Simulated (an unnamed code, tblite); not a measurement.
Cost and result up the ladder for [Co(H2O)4(acac)]2+ (C₅H₁₅CoO₆²⁺) (27 atoms). The state is a singlet with charge 2. Geometry: r2SCAN-D4/def2-SVP.

```xyz
27

Co    0.967   -0.188    0.761
O     1.376    1.689    0.821
H     1.065    2.185    1.601
H     1.166    2.223    0.033
O     0.663   -2.085    0.785
H     1.223   -2.631    0.203
H    -0.254   -2.398    0.683
O     0.881   -0.108   -1.064
C    -0.211    0.081   -1.740
C    -0.040    0.048   -3.223
C    -1.470    0.283   -1.158
C    -1.715    0.294    0.222
C    -3.080    0.561    0.765
O    -0.803    0.097    1.124
H    -0.722    0.758   -3.711
H     0.999    0.253   -3.509
H    -0.303   -0.962   -3.587
H    -2.318    0.445   -1.826
H    -3.855    0.180    0.086
H    -3.220    1.654    0.846
H    -3.200    0.131    1.768
O     1.211   -0.208    2.720
H     1.711   -0.945    3.117
H     0.358   -0.183    3.193
O     2.883   -0.591    0.505
H     3.535   -0.078    1.015
H     3.151   -0.505   -0.430
```

The unnamed code on 2 threads of AMD EPYC 7R13 on a shared host and a share (18 GiB) of an NVIDIA H100 80GB HBM3; xTB runs through tblite. Times are rough, summed over both states, and most runs start from the orbitals of an earlier one. No level here is sound enough to serve as a yardstick. The other state is a triplet at its own geometry.

The 6-31G sets use Cartesian d functions. The xTB rows come from tblite. B3LYP takes the VWN-RPA correlation. HSE06 is defined as in plane-wave codes, on full-range PBE exchange. Correlated methods freeze 16 core orbitals; core or outer-core shells of Co are correlated, in sets that lack core-valence functions. Single mean-field runs in def2-TZVP are fitted with def2-universal-jkfit. The order of the spin states hangs on the level: the quintet lies 0.44 eV below the singlet at PBE0-D4/def2-TZVP, but 0.35 eV above it at PBE-D4/def2-TZVP. The order of the spin states hangs on the level: the quintet lies 0.40 eV below the triplet at PBE0-D4/def2-TZVP, but 0.22 eV above it at PBE-D4/def2-TZVP.

Run but left out: HF/6-31G (singlet: restricted singlet, unstable in another Hartree–Fock run and untested here); HF/def2-TZVP, MP2/def2-TZVP (singlet: restricted singlet, unstable towards broken spin symmetry).

Correlated methods converge slowly with the basis.

xTB has no spin-polarisation term.

```
                          level  functions  wall time  triplet − singlet (eV)                                                                           remarks
                       GFN2-xTB         68          –                    0.85                                                                                 –
                       GFN1-xTB         83          –                    0.88                                                                                 –
PBE0-D4/def2-TZVP (with forces)        476       31 s                   -0.04  restricted SCF unstable in HF (singlet), spin-contaminated (⟨S²⟩ 2.18) (triplet)
               PBE-D4/def2-TZVP        476       33 s                    0.13                                           restricted SCF unstable in HF (singlet)
            r2SCAN-D4/def2-TZVP        476       35 s                    0.15                                           restricted SCF unstable in HF (singlet)
             HSE06-D4/def2-TZVP        476       50 s                   -0.05  restricted SCF unstable in HF (singlet), spin-contaminated (⟨S²⟩ 2.18) (triplet)
ωB97M-V/def2-TZVP (with forces)        476       52 s                    0.27  restricted SCF unstable in HF (singlet), spin-contaminated (⟨S²⟩ 2.14) (triplet)
                 B3LYP-D4/6-31G        158       63 s                   -0.01                                           restricted SCF unstable in HF (singlet)
              RPA@PBE/def2-TZVP        476       86 s                    0.01                                           restricted SCF unstable in HF (singlet)
```
